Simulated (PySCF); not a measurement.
Low-lying terms of Rn(6+) (radon, charge +6)

Ground state [Xe] 4f14 5d10 6s2, ¹S. Computed with PySCF 2.14 in def2-TZVPPD with one added diffuse shell each of s, p, d, f type with the def2 core potential (60 electrons) (8s7p5d3f, 75 functions), with a scalar-relativistic core potential. Vertical excitation energies in eV without spin-orbit coupling; excited terms of each kind are numbered among those the solver found. Frozen: 5s2 5p6.

```
 term  leading excitation  EOM-EE-CCSD
1 3P°              6s → p       16.917
1 1P°              6s → p       20.939
 1 3D              6s → d       39.063
1 3F°              6s → f       40.420
1 1F°              6s → f       41.487
 1 1D              6s → d       42.120
 1 3S              6s → s       43.383
 1 1S              6s → s       44.344
2 3P°              6s → p       51.084
2 1P°              6s → p       51.213
 2 3D              6s → d       59.952
 2 1D              6s → d       59.976
```

Doubly excited terms such as np² are absent. The solver can miss terms.

The PySCF run behind this took 1.7 min of wall time on one thread of Arm Neoverse V2. The host was shared with other jobs.
